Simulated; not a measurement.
Polarisability of the polonium ion Po6+, [Xe] 4f14 5d10, at imaginary frequency. Calculated with a radial shooting solver on a logarithmic mesh with Libxc functionals: scalar-relativistic Kohn-Sham, LB94 model potential, spin-unpolarised, spherical densities, finite nucleus; Fermi nuclear charge, rms radius 5.5628 fm. Response by self-consistent Sternheimer equations with the Hartree and adiabatic LDA kernel, the relativistic mass of each level held fixed and spin-orbit coupling left out.

| w (hartree) | alpha1(iw) (bohr^3) | alpha2(iw) (bohr^5) |
|---|---|---|
| 0.00266 | 2.305 | 4.771 |
| 0.0143 | 2.305 | 4.770 |
| 0.0360 | 2.304 | 4.767 |
| 0.0697 | 2.303 | 4.756 |
| 0.118 | 2.299 | 4.728 |
| 0.186 | 2.289 | 4.668 |
| 0.280 | 2.270 | 4.548 |
| 0.413 | 2.230 | 4.331 |
| 0.605 | 2.153 | 3.982 |
| 0.892 | 2.005 | 3.493 |
| 1.35 | 1.743 | 2.900 |
| 2.12 | 1.329 | 2.225 |
| 3.59 | 0.8044 | 1.444 |
| 6.94 | 0.3417 | 0.6474 |
| 17.5 | 0.08884 | 0.1423 |

Static values: alpha1 = 2.305 bohr^3 (0.3416 angstrom^3; uncoupled 3.604), alpha2 = 4.771 bohr^5, alpha3 = 11.76 bohr^7.

The calculation behind this needed 0.61 s on one thread (processor not recorded).
